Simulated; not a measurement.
All-electron atom: the arsenic ion As+ in [Ar] 3d10 4s2 4p2. Calculated with a radial shooting solver on a logarithmic mesh with Libxc functionals: Dirac Kohn-Sham, PBE, spin-unpolarised, spherical densities, point nucleus; open shells fill j = l - 1/2 first.

Spin-orbit splittings of the eigenvalues, e(l+1/2) - e(l-1/2), with zeta = 2 splitting/(2l+1) and mean radii in bohr:

shell	occ.	splitting (eV)	zeta (eV)	<r> j=l-1/2	<r> j=l+1/2
2p	6	36.56	24.38	0.1747	0.1783
3p	6	5.023	3.349	0.6099	0.6205
3d	10	0.7293	0.2917	0.6747	0.6794
4p	2	0.3327	0.2218	2.292	2.330

The run behind this took 0.15 s on one thread (processor not recorded).
